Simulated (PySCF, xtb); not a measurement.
Al2(mu-NH2)2(Me)4 (C4H16Al2N2), SMILES [CH3][Al]([CH3])[NH2].[CH3][Al]([CH3])[NH2] (of the two monomers; the molecule is their bridged dimer), neutral, multiplicity 1. The values are those of a single conformer.

Harmonic wavenumbers (cm⁻¹) from GFN2-xTB (xtb) at its own minimum, in rising order: 31, 72, 85, 92, 97, 98, 99, 104, 115, 141, 144, 147, 149, 238, 255, 358, 370, 429, 447, 477, 477, 479, 489, 517, 523, 530, 530, 550, 561, 590, 643, 644, 709, 721, 759, 761, 1326, 1328, 1329, 1331, 1454, 1460, 1470, 1473, 1475, 1479, 1481, 1484, 1484, 1486, 2919, 2922, 2924, 2926, 2926, 2927, 2930, 2933, 2943, 2944, 2945, 2945, 3336, 3339, 3347, 3355.

What does ωB97X-D3(BJ)/def2-SVP in PySCF give at its own minimum? (Estimate from the structure and the level; the computed values follow.)

29, 93, 118, 118, 120, 122, 122, 126, 152, 158, 185, 191, 227, 321, 479, 500, 533, 537, 548, 557, 567, 575, 583, 618, 628, 644, 648, 657, 706, 741, 743, 771, 781, 824, 832, 832, 1230, 1231, 1233, 1233, 1438, 1440, 1440, 1443, 1443, 1446, 1446, 1448, 1555, 1565, 3039, 3039, 3040, 3040, 3127, 3127, 3128, 3128, 3134, 3134, 3135, 3135, 3552, 3553, 3627, 3628. Paired by order, the mean absolute difference is 102 cm⁻¹ and the zero-point energies are 117.3 and 125.1 kcal/mol.
